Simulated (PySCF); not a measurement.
A mixed set of molecules. Method used: TDDFT CAM-B3LYP/def2-SVPD, vertical, gas phase, core orbitals frozen in the response in PySCF. Geometries: GFN2-xTB; one conformer of each isolated species. Triplets are in the Tamm–Dancoff approximation.

Task: Rank by computed HOMO–LUMO gap, lowest first.
A. `ClC1CCCCC1` (C6H11Cl)
B. `FC(F)O[C@@H]1CS1` (C3H4F2OS)
C. `C/N=C(\C)CS` (C4H9NS)
D. `C1CO1` (C2H4O)
E. `CN(C=S)CCCF` (C5H10FNS)
F. `COC(C#CCCCl)=O` (C6H7ClO2)
G. `ClCl` (Cl2)
H. `CC=O` (C2H4O)

Result: E (7.62 eV), G (7.87 eV), C (8.72 eV), B (9.19 eV), F (9.41 eV), H (9.54 eV), A (10.76 eV), D (11.04 eV).

```tsv
SMILES	gap (eV)	HOMO (eV)	S1 (eV)	first f ≥ 0.01 (nm)	α (au)	S1 mainly
CN(C=S)CCCF	7.62	-7.45	3.50	240	94.0	H→L (98%)
ClCl	7.87	-10.31	3.42	132	30.5	H-1/H→L (99%)
C/N=C(\C)CS	8.72	-7.72	5.25	212	78.8	H-1→L+1 (76%)
FC(F)O[C@@H]1CS1	9.19	-8.65	5.01	193	60.9	H→L (90%)
COC(=O)C#CCCCl	9.41	-9.57	5.07	205	96.4	H→L (89%)
CC=O	9.54	-9.07	4.38	169	29.4	H→L (99%)
ClC1CCCCC1	10.76	-9.53	7.39	155	80.8	H→L+1 (54%)
C1CO1	11.04	-9.50	7.86	158	27.4	H→L (85%)
```

H and L stand for HOMO and LUMO. A slash joins orbitals within 0.01 eV of each other, whose weights are summed (≥ marks a lower bound).

- `CN(C=S)CCCF`: S1 has the pattern of n→π* at C=S.
- `C/N=C(\C)CS`: Löwdin shares by element: HOMO sulfur 76%, carbon 12% or more, hydrogen 7% or more; LUMO carbon 41% or more, sulfur 12% (atoms not listed hold the other 48%).
- `FC(F)O[C@@H]1CS1`: Löwdin shares by element: HOMO sulfur 75%, carbon 17% or more; LUMO sulfur 55%, carbon 27% or more, oxygen 4%.
- `COC(=O)C#CCCCl`: Löwdin shares by element: HOMO carbon 50% or more, oxygen 26% or more, chlorine 7% (atoms not listed hold the other 18%); LUMO carbon 58% or more, oxygen 21% or more (atoms not listed hold the other 21%).
- `CC=O`: S1 has the pattern of n→π* at C=O.
- `ClC1CCCCC1`: Löwdin shares by element: HOMO chlorine 58%, carbon 12% or more, hydrogen 6% or more (atoms not listed hold the other 24%); LUMO carbon 18% or more, chlorine 11%, hydrogen 8% or more (atoms not listed hold the other 63%).
- `C1CO1`: Löwdin shares by element: HOMO oxygen 68%, carbon 18%; LUMO carbon 53%, hydrogen 22% or more (atoms not listed hold the other 25%).

Cost: 8 timed runs behind this (TDDFT CAM-B3LYP/def2-SVPD; inputs of 2 to 18 atoms) took 1.4 s to 2 min of wall time each (median 45 s), on one thread of Arm Neoverse N1 (where recorded). Some hosts were shared with other jobs.
